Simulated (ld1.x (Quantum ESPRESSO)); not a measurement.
## praseodymium (Pr): RRKJ pseudisation with PBE, scalar-relativistic reference atom.

Input for ld1.x (Quantum ESPRESSO) 7.5:

```
&input
   title='Pr', zed=59., rel=1, dft='PBE', iswitch=3,
   config='[Xe] 4f3 5d0 6s2 6p0',
   nld=4, rlderiv=4.55, eminld=-2.0, emaxld=5.0, deld=0.02
 /
 &inputp
   pseudotype=2, tm=.false., rho0=0.01, lloc=-1, rcloc=2.75,
   nlcc=.false.,
   file_pseudopw='Pr.UPF', file_wfcaegen='ae.wfc', file_wfcncgen='nc.wfc', file_beta='beta', file_chi='chi'
 /
4
6S  1  0   2.00   0.00  4.20  4.20  0.0
6P  2  1   0.00   0.00  3.90  3.90  0.0
5D  3  2   0.00   0.00  3.90  3.90  0.0
4F  4  3   3.00   0.00  0.95  0.95  0.0
 &test
   configts(1)='4f3 5d0 6s2 6p0'
 /
```

Command:

```bash
ld1.x < Pr.in > Pr.out
```

The program printed (shortened: banner, matrices, multipoles, cross overlaps and the repeated all-electron block are left out):

```
[... start of the log left out ...]
     s(1S/1S) =  1.000000  <r> =   0.0241  <r2> =    0.0008  r(max) =   0.0153
     s(2S/2S) =  1.000000  <r> =   0.1031  <r2> =    0.0125  r(max) =   0.0872
     s(2P/2P) =  1.000000  <r> =   0.0905  <r2> =    0.0100  r(max) =   0.0705
     s(3S/3S) =  1.000000  <r> =   0.2723  <r2> =    0.0847  r(max) =   0.2491
     s(3P/3P) =  1.000000  <r> =   0.2704  <r2> =    0.0848  r(max) =   0.2429
     s(4S/4S) =  1.000000  <r> =   0.6225  <r2> =    0.4371  r(max) =   0.5755
     s(4P/4P) =  1.000000  <r> =   0.6594  <r2> =    0.4944  r(max) =   0.6050
     s(3D/3D) =  1.000000  <r> =   0.2475  <r2> =    0.0722  r(max) =   0.2014
     s(5S/5S) =  1.000000  <r> =   1.5077  <r2> =    2.5567  r(max) =   1.3464
     s(5P/5P) =  1.000000  <r> =   1.7670  <r2> =    3.5489  r(max) =   1.5257
     s(4D/4D) =  1.000000  <r> =   0.7272  <r2> =    0.6138  r(max) =   0.6360
     s(4F/4F) =  1.000001  <r> =   1.2101  <r2> =    2.1622  r(max) =   0.6942
     s(5D/5D) =  1.000000  <r> =   3.3279  <r2> =   13.7383  r(max) =   2.2761
     s(6S/6S) =  1.000000  <r> =   4.4989  <r2> =   22.9516  r(max) =   3.8476
     s(6P/6P) =  1.000000  <r> =   6.1811  <r2> =   43.8095  r(max) =   5.1293

     ------------------------ End of All-electron run ------------------------

     --------------------- Generating NC pseudopotential ---------------------

      Generating local potential from pseudized AE potential:
      Matching radius rcloc =   2.7500

      Local pseudo, rcloc= 2.780 Estimated cut-off energy=     3.23 Ry
     Message from routine compute phi:
     negative determinant

      ld=  -0.097296 f2ae  0.107825 faenor  0.485720
           0        1256        1255   99.232199771706007

 %%%%%%%%%%%%%%%%%%%%%%%%%%%%%%%%%%%%%%%%%%%%%%%%%%%%%%%%%%%%%%%%%%%%%%%%%%%%%%
     Error in routine compute_chi (1):
     n is too large
 %%%%%%%%%%%%%%%%%%%%%%%%%%%%%%%%%%%%%%%%%%%%%%%%%%%%%%%%%%%%%%%%%%%%%%%%%%%%%%

     stopping ...
```

The run stopped because the Bessel-function wave could not be built (negative determinant in compute_phi), and the routine for χ then failed on it.

The run took about 0.19 s on one core of a shared server CPU.
